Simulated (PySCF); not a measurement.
Positional isomers: azulene cyano. Gas-phase values, no solvent. Strings in code marks are SMILES.

The four lowest singlet excitations (Tamm–Dancoff). Method: PBE-D3(BJ)/def2-TZVP // B3LYP-D3(BJ)/def2-SVP (PySCF 2.14.0). Excitations are Tamm–Dancoff values on a coarser integration grid. The basis has no diffuse functions, so Rydberg states are missing or too high.

| state | energy (eV) | wavelength (nm) | oscillator strength |
|---|---|---|---|
| S1 | 2.16 | 574 | 0.011 |
| S2 | 3.47 | 358 | 0.017 |
| S3 | 4.36 | 284 | 0.022 |
| S4 | 4.72 | 263 | 0.000 |

Name which member gives these states.
A. `N#Cc1ccc2cccccc1-2`
B. `N#Cc1ccc2cccc-2cc1`
C. `N#Cc1cc2cccccc-2c1`

B, `N#Cc1ccc2cccc-2cc1`
